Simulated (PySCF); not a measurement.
## Telling isomers of C$_{6}$H$_{14}$OP$_{2}$ apart by NMR

No relativistic terms, fast rotation and ring inversion assumed for equivalent nuclei, isolated molecule, a single conformation. Coordinates at the GFN2-xTB level; NMR shieldings at PBE0/pcSseg-1/GIAO; PySCF 2.14.

Shifts are taken against calculated references (same method and geometry level): TMS for ¹H, ¹³C. Splittings of carbon signals by F and P are missing where no couplings were computed. Where no couplings were computed, multiplicities follow the n + 1 count of equivalent neighbours, and m marks all less simple cases (inequivalent or close neighbours, rings, F or P nearby). Shifts are as computed. Against solution values, carbons near 30 ppm lie about +3 ppm off and those near 130 ppm about +5 ppm. Of 1211 compounds with measured shifts, 218 miss one by over three times the rms of a fit or turn the order of signals round; such compounds aren't used in these exercises.

(1) Tabulate the signals of `COC/P=P/C(C)(C)C`, `CP1CCP(C)(=O)CC1` and their relative energies.

(2) What is the quickest way to tell COC/P=P/C(C)(C)C from CP1CCP(C)(=O)CC1?

## Answers

(1) 
| SMILES | carbon types | δC | δH | E rel. (kcal/mol) |
| --- | --- | --- | --- | --- |
| COC/P=P/C(C)(C)C | 1×C 1×CH2 4×CH3 | 82.7, 62.4, 43.3, 35.1 | 4.73 (m, 2H), 3.73 (s, 3H), 1.53 (m, 9H) | 53.5 |
| CP1CCP(C)(=O)CC1 | 4×CH2 2×CH3 | 31.7, 27.3, 19.7, 16.8 | 2.16 (m, 2H), 1.99 (m, 2H), 1.74 (m, 2H), 1.36 (m, 2H), 1.19 (m, 3H), 1.11 (m, 3H) | 0.0 |

Energies are electronic energies at PBE0/pcSseg-1 on these geometries, without zero-point or thermal terms, each for the one conformer computed, which needn't be the lowest.

(2) Both give the same number of carbon signals, but DEPT or the intensities differ. The first has a fully substituted sp3 carbon bonded to P (C) at 43.3 ppm, the second an sp3 CH2 bonded to P at 27.3 ppm. Their most deshielded carbons lie at 82.7 and 31.7 ppm. In the proton spectra the most deshielded non-exchanging signals are 4.73 (m, 2H) and 2.16 (m, 2H).

Cost: of two timed runs behind this (PBE0/pcSseg-1 NMR shielding; inputs of 23 atoms), the shorter took 59 s of wall time and the longer 66 s, on one thread of Arm Neoverse V1. The hosts were shared with other jobs, which can slow a run.
